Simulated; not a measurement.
Minus the highest occupied eigenvalue as an estimate of the ionisation energy, Be to Be3+. The LB94 potential has the -1/r tail that LDA and GGA lack but no energy functional. All-electron calculation, Dirac Kohn-Sham, LB94 model potential, spin-unpolarised, spherical densities, finite nucleus; Fermi nuclear charge, rms radius 2.519 fm. Program: a radial shooting solver on a logarithmic mesh with Libxc functionals.

| species | configuration | HOMO | -e(HOMO) (eV) | <r> (bohr) | IE, NIST (eV) | kind |
|---|---|---|---|---|---|---|
| Be | [He] 2s2 | 2s1/2 | 8.722 | 2.59 | 9.323 | exp. |
| Be+ | [He] 2s1 | 2s1/2 | 17.525 | 2.25 | 18.211 | exp. |
| Be2+ | [He] | 1s1/2 | 148.33 | 0.417 | 153.90 | theory |
| Be3+ | 1s1 | 1s1/2 | 202.48 | 0.384 | 217.72 | theory |

Reference values: NIST Atomic Spectra Database (exp. = measured, semi-emp. = semi-empirical, theory = theoretical value adopted there). Spin polarisation and multiplet splitting are left out.

Beside tabulated values, note that spin-unpolarised runs miss the spin-polarisation part of the exchange energy of open shells.

Time and hardware: 4 timed runs behind this took 0.02 to 3.5 s of wall time each, on one thread (processor not recorded).
